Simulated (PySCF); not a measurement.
C6H6O.

```xyz
13

C      2.7910     0.9826    -0.3258
C      1.9675     0.1309    -0.0797
C      0.9691    -0.8992     0.2180
C     -0.4344    -0.3897     0.2161
C     -1.4829    -0.2646     1.0504
C     -2.2202     0.3452    -0.1191
O     -1.0061     0.1477    -0.9217
H      3.5188     1.7400    -0.5468
H      1.0513    -1.7110    -0.5282
H      1.1694    -1.3495     1.2039
H     -1.7025    -0.4860     2.0904
H     -3.0607    -0.2237    -0.5478
H     -2.4689     1.4168    -0.0581
```

Geometry: B3LYP-D3(BJ)/def2-SVP. This is a generated structure with no PubChem entry under its InChIKey; it may be hypothetical. The values are those of a single conformer.

These are PBE/pcSseg-1 (PySCF) values and carry that method's errors. Non-relativistic, no solvent.

Computed absolute GIAO shielding of each atom: isotropic value and principal components (ppm):
```tsv
atom	σ(iso)	σ11	σ22	σ33	span
C1	108.1	33.1	36.9	254.3	221.2
C2	101.1	5.7	6.2	291.4	285.7
C3	155.6	141.1	153.6	172.1	31.0
C4	12.2	-67.9	29.3	75.4	143.3
C5	76.3	-0.3	88.2	141.0	141.3
C6	98.7	75.7	78.7	141.8	66.1
O7	134.4	39.3	114.0	249.9	210.6
H8	29.5	24.5	24.8	39.3	14.8
H9	27.9	23.5	27.1	33.0	9.5
H10	28.2	24.0	28.0	32.7	8.8
H11	25.7	24.0	25.5	27.4	3.5
H12	26.1	23.8	24.8	29.6	5.8
H13	26.1	23.9	24.8	29.5	5.5
```
